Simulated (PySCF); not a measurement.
H15N7Ru (charge +2) (charge 2, multiplicity 1), PySCF 2.14.0 with TPSSh-D3(BJ)/def2-TZVP // PBE-D3(BJ)/def2-SVP. The run hit its time limit unfinished.

```python
import json, numpy as np
from pyscf import gto, dft
from fastk import lowrank_exchange
atoms = """
Ru     0.000130     0.001246     0.234577
N      2.159967     0.017751     0.114186
H      2.577577    -0.333774     0.992394
H      2.581097    -0.554384    -0.636997
H      2.578856     0.955864    -0.003555
N     -2.160039    -0.021787     0.144290
H     -2.601444     0.791398    -0.318155
H     -2.579064    -0.844449    -0.321546
H     -2.556778    -0.027507     1.099430
N     -0.016008     2.148710     0.311295
H      0.663221     2.643169    -0.292153
H     -0.921602     2.596444     0.089653
H      0.199731     2.483014     1.268076
N      0.023250    -2.145919     0.314849
H     -0.749363    -2.634487    -0.169394
H      0.878971    -2.601403    -0.045944
H     -0.043456    -2.476662     1.294541
N     -0.014477    -0.006161    -1.881701
H     -0.891963     0.355720    -2.292651
H      0.723744     0.578647    -2.310188
H      0.107433    -0.938482    -2.314628
N      0.593734     0.000619     2.359106
N     -0.553620     0.012235     2.364616
"""
def scf(charge, spin, dm0=None):
    mol = gto.M(atom=atoms, basis='def2-tzvp', ecp={'Ru': 'def2-tzvp'}, charge=charge, spin=spin, verbose=4, max_memory=15120)
    mf = dft.KS(mol, xc='tpssh').density_fit(auxbasis="def2-universal-jkfit")
    mf.disp = 'd3bj'
    mf.grids.level = 3
    mf.conv_tol = 1e-8
    mf.max_cycle = 120
    mf.level_shift = 0.25
    mf.kernel(dm0)
    if not mf.converged:
        mf = mf.newton().run(mf.mo_coeff, mf.mo_occ).undo_soscf()
    return mf
mf = scf(2, 0)
lowrank_exchange(mf)  # same exchange matrices as the stock routine, built faster for response steps
e, occ = np.ravel(mf.mo_energy), np.ravel(mf.mo_occ)
ev = 27.211386245988
occupied, empty = np.sort(e[occ > 0]) * ev, np.sort(e[occ == 0]) * ev
print("highest occupied levels (eV):", np.round(occupied[-6:], 3))
print("lowest empty levels (eV):", np.round(empty[:6], 3))
res = dict(converged=bool(mf.converged), energy=mf.e_tot, dispersion=float(mf.get_dispersion()) if mf.do_disp() else 0.0, nlc=bool(mf.do_nlc()), nao=mf.mol.nao, cycles=mf.cycles,
           occupied=occupied[-8:].tolist(), empty=empty[:8].tolist(), dipole=mf.dip_moment().tolist(), s2=float(mf.spin_square()[0]),
           mulliken=mf.mulliken_pop(verbose=3)[1].tolist(), meta_lowdin=mf.mulliken_meta(verbose=3)[1].tolist())
mf.grids = dft.gen_grid.Grids(mf.mol).set(level=2).build()  # coarser grid for the response steps
res["stable_to_uks"] = bool(mf.stability(internal=False, external=True, return_status=True)[3])
for singlet, n in ((True, 6), (False, 3)):
    td = mf.TDA(); td.singlet = singlet; td.nstates = n; td.conv_tol = 1e-4; td.kernel(); td.analyze(verbose=3)
    res["singlets" if singlet else "triplets"] = dict(e=(td.e * ev).tolist(), converged=np.ravel(td.converged).tolist(), f=td.oscillator_strength().tolist() if singlet else None)
dm = mf.make_rdm1()
res["vertical"] = []
for charge, spin in [(3, 1), (1, 1)]:
    ion = scf(charge, spin, np.array([dm / 2, dm / 2]) if dm.ndim == 2 else dm.sum(0))
    res["vertical"].append(dict(charge=charge, spin=spin, energy=ion.e_tot, converged=bool(ion.converged), s2=float(ion.spin_square()[0]), homo=float(np.ravel(ion.mo_energy)[np.ravel(ion.mo_occ) > 0].max() * ev)))
json.dump(res, open("result.json", "w"))
```

The last lines of the output come from the script's final SCF, the charge +1 doublet (40 alpha and 39 beta electrons) at the dication's geometry, which had not yet converged. The LUMO energies and gaps printed include the 0.25 hartree level shift:

```
  beta  nocc = 39  HOMO = -0.295615539156891  LUMO = 0.0808780818763157
  HOMO = -0.138384004281  LUMO = 0.0808780818763  gap/eV = 5.96643
cycle= 21 E= -487.22254680011  delta_E= 8.15e-05  |g|= 0.044  |ddm|= 0.0554
  alpha nocc = 40  HOMO = -0.138706292850602  LUMO = 0.108274946694113
  beta  nocc = 39  HOMO = -0.29574948650895  LUMO = 0.0809121647758779
  HOMO = -0.138706292851  LUMO = 0.0809121647759  gap/eV = 5.97612
cycle= 22 E= -487.222553114411  delta_E= -6.31e-06  |g|= 0.0482  |ddm|= 0.0601
  alpha nocc = 40  HOMO = -0.140324217739638  LUMO = 0.110713696656346
  beta  nocc = 39  HOMO = -0.294121808663952  LUMO = 0.0815497281162774
  HOMO = -0.14032421774  LUMO = 0.0815497281163  gap/eV = 6.03750
cycle= 23 E= -487.223159763043  delta_E= -0.000607  |g|= 0.0416  |ddm|= 0.0788
  alpha nocc = 40  HOMO = -0.142182981080859  LUMO = 0.110962730114274
  beta  nocc = 39  HOMO = -0.294508521170916  LUMO = 0.0816860676540934
  HOMO = -0.142182981081  LUMO = 0.0816860676541  gap/eV = 6.09179
cycle= 24 E= -487.223678245594  delta_E= -0.000518  |g|= 0.0389  |ddm|= 0.0887
  alpha nocc = 40  HOMO = -0.143769928043984  LUMO = 0.111506934404625
  beta  nocc = 39  HOMO = -0.294628290986938  LUMO = 0.0820326732241359
  HOMO = -0.143769928044  LUMO = 0.0820326732241  gap/eV = 6.14440
cycle= 25 E= -487.224219052587  delta_E= -0.000541  |g|= 0.0367  |ddm|= 0.0983
  alpha nocc = 40  HOMO = -0.145350533263976  LUMO = 0.111935425515945
  beta  nocc = 39  HOMO = -0.295035135349017  LUMO = 0.0822734348793865
  HOMO = -0.145350533264  LUMO = 0.0822734348794  gap/eV = 6.19396
cycle= 26 E= -487.224757677655  delta_E= -0.000539  |g|= 0.0366  |ddm|= 0.11
  alpha nocc = 40  HOMO = -0.146184328641331  LUMO = 0.112687746689664
  beta  nocc = 39  HOMO = -0.294563474913375  LUMO = 0.0825089556850251
  HOMO = -0.146184328641  LUMO = 0.082508955685  gap/eV = 6.22306
cycle= 27 E= -487.225256813308  delta_E= -0.000499  |g|= 0.0379  |ddm|= 0.12
  alpha nocc = 40  HOMO = -0.150257695082763  LUMO = 0.113966930044546
  beta  nocc = 39  HOMO = -0.294842126952137  LUMO = 0.0832685757935732
  HOMO = -0.150257695083  LUMO = 0.0832685757936  gap/eV = 6.35457
cycle= 28 E= -487.226230808625  delta_E= -0.000974  |g|= 0.0284  |ddm|= 0.133
  alpha nocc = 40  HOMO = -0.15606050990411  LUMO = 0.11546669108224
  beta  nocc = 39  HOMO = -0.295358431642515  LUMO = 0.0844144353377132
  HOMO = -0.156060509904  LUMO = 0.0844144353377  gap/eV = 6.54366
```
